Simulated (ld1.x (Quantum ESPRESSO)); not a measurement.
Configuration tests for No (Z = 102) (ultrasoft)

ld1.x (Quantum ESPRESSO) 7.5 input, shortened:

```
&input
   title='No', zed=102., rel=1, dft='PBE', iswitch=3,
   config='[Rn] 5f13 6d1 6f-2 7s1 7p0'
 /
 &inputp
   pseudotype=3, tm=.true., lloc=3,
   nlcc=.true., new_core_ps=.true., rcore=0.90,
   which_augfun='PSQ', rmatch_augfun_nc=.true.
 /
7
6S  1  0   2.00   0.00  1.65  1.90  0.0
7S  2  0   1.00   0.00  1.65  1.90  0.0
6P  2  1   6.00   0.00  2.30  2.70  0.0
7P  3  1   0.00   0.00  2.30  2.70  0.0
6D  3  2   1.00   0.00  2.15  2.45  0.0
6D  3  2   0.00   1.60  2.15  2.45  0.0
6F  4  3  -2.00   0.35  2.45  2.45  0.0
 &test
   configts(1)='6s2 6p6 6d1 7s1 7p0'
 /
```

Energies are relative to the spin-unpolarised reference configuration 6s2 6p6 6d1 7s1 7p0; without spin polarisation the order of configurations can differ from experiment. Not all tests gave a result: test run stopped at test 7 of 7 (negative rho), 2 before it not solved. Left out of the table: 6s2 6p6 6d0 7s0 7p0 (solver errors, printed error -524 eV); 6s1 6p6 6d1 7s2 7p0 (solver errors, printed error -693 eV).

Its overlap operator is not positive definite in a basis up to 400 Ry (lowest eigenvalue p -0.54, d -0.16), so the file is unfit for use: the generalised eigenproblem breaks down once the basis is large enough, and its test numbers describe a broken file.

```tsv
valence configuration	charge	ΔE all-electron (eV)	error AE − PS (meV)
6s2 6p6 6d1 7s2 7p0	0	-7.857	-5.1
6s2 6p6 6d1 7s0 7p0	+2	13.988	-44
6s2 6p6 6d0 7s2 7p1	0	-7.141	-55
6s2 6p6 6d1 7s0 7p1	+1	5.248	-118
```

Note: ghost state, extra bound levels that the all-electron valence spectrum of the same l lacks: s at -57.4 eV (p, d not tested). A true bound ghost makes a file unfit for plane-wave use.

The calculation behind this took 3.1 s on one thread (processor not recorded).
